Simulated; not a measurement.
Molecule: CuH (charge 0, triplet). SMILES: [CuH]
Geometry from a B3LYP-D3(BJ)/def2-TZVP optimisation:
```xyz
2

Cu     0.0000     0.0000    -0.0533
H      0.0000     0.0000     1.5463
```
Charge 0, spin multiplicity 3.

Property: vertical singlet-triplet gap (E(singlet) - E(triplet); the singlet is one closed-shell determinant, which may describe it poorly; each state is the SCF solution reached for its spin; for the singlet T1 is 0.040; for the triplet T1 is 0.086), in kJ/mol. Conventions: valence correlation only, UHF/UKS for unpaired electrons, spin-orbit terms neglected. Frozen are the shells of the preceding noble gas and the d and f shells that filled before the atom's block. No relativistic terms. CBS marks a two-point X^-3 extrapolation of the correlation energy; Hartree-Fock from the larger set.

CCSD(T)/CBS(def2-TZVPPD,def2-QZVPPD) gives -243.7 kJ/mol.

Question: Another calculation gave -224.8 kJ/mol. Which level was it?
(A) r2SCAN/def2-TZVPD
(B) B2PLYP/def2-TZVPD
(C) SVWN5/def2-TZVPD
(D) B3LYP/def2-TZVPD

Answer: D, B3LYP/def2-TZVPD. The others give -199.7 (r2SCAN), -247.1 (SVWN5), -257.6 (B2PLYP) kJ/mol.
